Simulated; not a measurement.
Consider the atomization: `OC(F)O[SiH2]F` → C• + 2 F• + 4 H• + 2 O• + Si•.

Program: an electronic-structure code. Geometries: PBE0-D4/def2-TZVP. ΔE: electronic, gas phase. CCSD(T)/CBS is the MP2 limit (def2-TZVPP, def2-QZVPP) plus CCSD(T) − MP2 in def2-TZVPP, frozen cores. This one scheme is used for every species, atoms too. Functionals use def2-TZVPP. B3LYP here is the variant with VWN-RPA as its local correlation; programs differ in this. Open shells (•) are unrestricted, without spin–orbit coupling. Spin–orbit coupling would lower the free atoms: a little for C, F, O, Si. Each species was taken in one conformer, which may not be the lowest.

| level | ΔE (kJ/mol) | difference from CCSD(T)/CBS |
| --- | --- | --- |
| PBE-D4 | 3989.6 | 64.7 |
| r2SCAN-D4 | 3918.4 | -6.5 |
| PBE0-D4 | 3876.8 | -48.1 |
| B3LYP-D4 | 3883.6 | -41.3 |
| ωB97X-V | 3923.5 | -1.4 |
| ωB97M-V | 3922.4 | -2.5 |
| B2PLYP | 3863.7 | -61.2 |
| PBE | 3971.6 | 46.7 |
| r2SCAN | 3913.9 | -11.0 |
| PBE0 | 3861.7 | -63.2 |
| B3LYP | 3854.7 | -70.2 |
| HF/def2-TZVPP | 2750.9 | -1174.0 |
| MP2/def2-TZVPP | 3934.3 | 9.4 |
| SCS-MP2/def2-TZVPP | 3879.0 | -45.9 |
| CCSD/def2-TZVPP | 3740.0 | -184.9 |
| CCSD(T)/def2-TZVPP | 3806.3 | -118.6 |
| HF/def2-QZVPP | 2760.5 | -1164.4 |
| MP2/def2-QZVPP | 4005.7 | 80.8 |
| SCS-MP2/def2-QZVPP | 3956.8 | 31.9 |
| HF/CBS(def2) | 2761.9 | -1163.0 |
| MP2/CBS(def2) | 4052.9 | 128.0 |
| CCSD/CBS(def2) | 3858.6 | -66.3 |
| CCSD(T)/CBS | 3924.9 | 0 |

Largest T1 diagnostic among the species: 0.012.

From PBE to PBE0 (25 % exact exchange), in def2-TZVPP and without D4, ΔE moves by −109.9 kJ/mol: exact exchange takes away binding that semilocal exchange gives to molecules. The D4 term adds +28.9 kJ/mol with B3LYP and +15.1 kJ/mol with PBE0; it sums over pairs of atoms, weighted by their polarisabilities, and B3LYP, whose exchange is more repulsive, gets the larger term.

For atomizations the MP2-based limit and the directly extrapolated one differ by several kJ/mol either way, and by 10 to 25 for some Ge, Se and Sn compounds, so smaller differences from it don't rank the levels.

Wall-clock times of runs on species here (10 atoms): PBE-D4/def2-TZVPP single point, 1.9 s; r2SCAN-D4/def2-TZVPP single point, 3.1 s; B3LYP-D4/def2-TZVPP single point, 3.3 s; wB97M-V/def2-TZVPP single point, 8 s; MP2/def2-QZVPP single point, 21 s; CCSD(T)/def2-TZVPP single point, 2.6 min. They ran on 4 threads of Intel Xeon Platinum 8488C. The hosts were shared with other jobs. The program was a development build.
